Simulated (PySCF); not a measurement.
Al(H)(OH)(SH) (AlH3OS), SMILES [SH][AlH][OH]. Atoms are numbered in the order given.

```xyz
6

Al    -0.5517    -0.5729     0.0000
H     -2.0880    -0.9123     0.0000
O      0.6658    -1.7604     0.0000
H      0.4821    -2.7029     0.0000
S      0.1268     1.5004     0.0000
H      1.4230     1.1396     0.0000
```

Coordinates come from a TPSSh-D3(BJ)/def2-TZVP optimisation. The values are those of a single conformer.

Calculation: PySCF with r2SCAN/def2-TZVPD.

Mulliken values depend strongly on the basis, most of all with diffuse functions as here. ESP charges are fitted to the potential on shells at 1.4 to 2.0 van der Waals radii. Atomic charges (e):

```tsv
atom	ESP fit	IAO	Mulliken	meta-Löwdin
Al1	___	0.96	0.56	0.83
H2	-0.22	-0.22	-0.16	-0.16
O3	___	-0.84	-0.47	-0.79
H4	0.40	0.37	0.29	0.35
S5	___	-0.39	-0.45	-0.36
H6	0.20	0.12	0.25	0.12
```

Fill in the missing entries. (The exact figures need the calculation; the answer reports its results.)


- Al1, ESP fit: 0.77
- O3, ESP fit: -0.75
- S5, ESP fit: -0.40
